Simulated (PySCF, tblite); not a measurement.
Isomers of C6H15NSi2, one GFN2-xTB conformer each. Single-point energies are computed at PBE0/pcSseg-1 (PySCF, gas phase, no added dispersion term), electronic only.

Problem. Rank them by PBE0/pcSseg-1 energy, lowest first (kJ/mol).
A. `[CH3:1][C:2]([CH3:3])=[CH:4][Si@@H:5]1[CH2:6][CH2:7][SiH2:8][NH:9]1` with C2–C4–Si5–C6 62°, C4–Si5–C6–C7 -150°, Si5–C6–C7–Si8 37°, C6–C7–Si8–N9 -27°, C7–Si8–N9–Si5 6°
B. `[CH3:1][C@:2]12[CH2:3][C@:4]([N:5]([SiH3:6])[SiH3:7])([CH2:8]1)[CH2:9]2` with C3–C4–N5–Si6 -155°
C. `[CH3:1][Si@H:2]1[CH2:3][Si@H:4]([NH:5][CH:6]2[CH2:7][CH2:8]2)[CH2:9]1` with C3–Si4–N5–C6 76°, Si4–N5–C6–C7 176°
D. `[CH3:1][CH2:2]/[CH:3]=[CH:4]/[Si@H:5]1[CH2:6][CH2:7][SiH2:8][NH:9]1` with C1–C2–C3–C4 -123°, C3–C4–Si5–C6 117°, C4–Si5–C6–C7 147°, Si5–C6–C7–Si8 -37°, C6–C7–Si8–N9 27°, C7–Si8–N9–Si5 -6°
E. `[CH3:1][CH:2]([CH3:3])[NH:4][Si@@H:5]1[CH:6]=[CH:7][CH2:8][SiH2:9]1` with C1–C2–N4–Si5 152°, C2–N4–Si5–C6 180°, N4–Si5–C6–C7 -132°, C6–C7–C8–Si9 7°, C7–C8–Si9–Si5 -8°, N4–Si5–Si9–C8 120°

Solution. A (0.0), D (9.2), C (111.2), E (113.3), B (255.7).

As drawn, the lowest has an N–H bond, an Si–C bond and a C=C bond outside aromatic rings, which the highest lacks; the highest has a four-membered ring and a quaternary carbon, which the lowest lacks. Neighbours about 10 kJ/mol apart or less (CC(C)=C[Si@@H]1CC[SiH2]N1 and CC/C=C/[Si@H]1CC[SiH2]N1; C[Si@H]1C[Si@H](NC2CC2)C1 and CC(C)N[Si@@H]1C=CC[SiH2]1) can change places with a better method, another conformer or zero-point energy. GFN2-xTB itself gives, in the same order: 1.3, 21.3, 164.4, 95.5, 0.0. GFN2-xTB puts C[C@]12C[C@](N([SiH3])[SiH3])(C1)C2 lowest instead; measured from each level's own lowest isomer, the values differ by up to 255.7 kJ/mol (C[C@]12C[C@](N([SiH3])[SiH3])(C1)C2: 0.0 against 255.7).

Problem. Which frontier levels, dipoles and rotational constants go with these structures?

Solution. 
```tsv
SMILES	HOMO (eV, PBE0/pcSseg-1)	LUMO (eV)	dipole (D)	A, B, C (MHz)
CC(C)=C[Si@@H]1CC[SiH2]N1	-6.83	-0.26	1.32	2267, 646.5, 606.4
CC/C=C/[Si@H]1CC[SiH2]N1	-6.91	-0.15	1.22	3337, 438.4, 409.4
C[Si@H]1C[Si@H](NC2CC2)C1	-6.16	0.76	0.51	3561, 485.4, 467.5
CC(C)N[Si@@H]1C=CC[SiH2]1	-6.36	-0.28	0.97	2300, 630.9, 536.2
C[C@]12C[C@](N([SiH3])[SiH3])(C1)C2	-6.70	0.40	0.83	2025, 809.0, 648.6
```

Problem. What happens when harmonic zero-point energies from GFN2-xTB frequencies are added?

Solution. 
```tsv
SMILES	ZPE (kJ/mol)	electronic (kJ/mol)	with ZPE (kJ/mol)
CC(C)=C[Si@@H]1CC[SiH2]N1	506.3	0.0	0.0
CC/C=C/[Si@H]1CC[SiH2]N1	507.3	9.2	10.2
C[Si@H]1C[Si@H](NC2CC2)C1	509.6	111.2	114.5
CC(C)N[Si@@H]1C=CC[SiH2]1	506.7	113.3	113.8
C[C@]12C[C@](N([SiH3])[SiH3])(C1)C2	491.6	255.7	241.0
```

The zero-point energies span 18.0 kJ/mol. The lowest isomer stays, but the order above it changes.

Problem. As an exercise, what shares would exp(−E/RT) give at 1000 K from these electronic energies alone (no entropy, no degeneracies)?

Solution. RT = 8.314 kJ/mol: CC(C)=C[Si@@H]1CC[SiH2]N1 75.1 %, CC/C=C/[Si@H]1CC[SiH2]N1 24.9 %, C[Si@H]1C[Si@H](NC2CC2)C1 under 0.1 %, CC(C)N[Si@@H]1C=CC[SiH2]1 under 0.1 %, C[C@]12C[C@](N([SiH3])[SiH3])(C1)C2 under 0.1 %.

Wall time of the runs with 24 atoms in the input, where recorded: PBE0/pcSseg-1 NMR shielding in PySCF (5 runs), 60 s to 1.9 min each. They ran on one thread of Arm Neoverse N1 or Arm Neoverse V2 (where recorded). The times give a sense of scale. Some hosts were shared with other jobs, which can slow a run.
